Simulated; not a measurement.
Values are calculated unless marked as measured or tabulated.
All-electron atom: Md+ in [Rn] 5f10.5 6d1.5 7s2 (fractional occupations, a model configuration).

Code: a radial shooting solver on a logarithmic mesh with Libxc functionals. Model: Dirac Kohn-Sham, PBE, spin-unpolarised, spherical densities, finite nucleus; open shells are shared between the two j in proportion to 2j + 1; Fermi nuclear charge, rms radius 5.89 fm (estimated from 0.836 A^(1/3) + 0.57 fm).

Energy parts (hartree):
| part | energy |
|---|---|
| total | -35810.0291 |
| kinetic | 46424.1438 |
| electron-nucleus | -94765.7412 |
| Hartree | 13102.4182 |
| exchange-correlation | -570.8499 |

Orbitals (lengths in bohr, moments of r in powers of bohr; r(max) is where P^2 peaks):
orbital  occ.  eigenvalue (hartree)   <1/r>      <r>      <r^2>    r(max)
1s1/2       2             -5357.549   146.4  0.01181  0.0001990  0.006779
2s1/2       2             -1038.649   37.89  0.04866   0.002882   0.04183
2p1/2       2             -1006.555   37.99  0.03877   0.001934   0.02891
2p3/2       4             -780.2507   25.42  0.05031   0.003089   0.03909
3s1/2       2             -270.3143   13.61   0.1274    0.01874    0.1188
3p1/2       2             -255.2356   13.55   0.1188    0.01663    0.1092
3p3/2       4             -201.8343   10.21   0.1394    0.02264    0.1292
3d3/2       4             -178.1018   10.11   0.1196    0.01678   0.09856
3d5/2       6             -167.9230   9.509   0.1255    0.01835    0.1037
4s1/2       2             -73.00866   5.839   0.2745    0.08529    0.2633
4p1/2       2             -65.93597   5.737   0.2712    0.08393    0.2583
4p3/2       4             -51.37286   4.594   0.3103     0.1094    0.2959
4d3/2       4             -40.21538   4.422   0.3037     0.1062    0.2824
4d5/2       6             -37.64486   4.209   0.3148     0.1139    0.2927
4f5/2       6             -22.94495   3.974   0.2970     0.1024    0.2437
4f7/2       8             -22.22645   3.894   0.3023     0.1060    0.2481
5s1/2       2             -17.44981   2.658   0.5564     0.3463    0.5345
5p1/2       2             -14.49929   2.548   0.5719     0.3676    0.5444
5p3/2       4             -10.68452   2.110   0.6530     0.4788    0.6186
5d3/2       4              -6.35612   1.895   0.7103     0.5726    0.6527
5d5/2       6              -5.78929   1.810   0.7374     0.6171    0.6756
5f5/2     4.5              -0.99078   1.339   0.9858      1.164    0.7850
5f7/2       6              -0.90193   1.302    1.013      1.233    0.8007
6s1/2       2              -2.93723   1.128    1.203      1.615     1.107
6p1/2       2              -2.01878   1.013    1.323      1.965     1.190
6p3/2       4              -1.37124  0.8235    1.573      2.786     1.392
6d3/2     0.6              -0.40375  0.5514    2.326      6.312     1.839
6d5/2     0.9              -0.36253  0.5155    2.478      7.170     1.949
7s1/2       2              -0.45153  0.4060    3.107      10.81     2.737

The highest occupied level is 6d5/2 at -9.865 eV. The density falls to 0.001 e/bohr^3 at r = 4.65 bohr. The electron density at the nucleus is 1.328e+07 e/bohr^3.

Timing: the run behind this took 0.22 s (wall time) on one thread (processor not recorded).
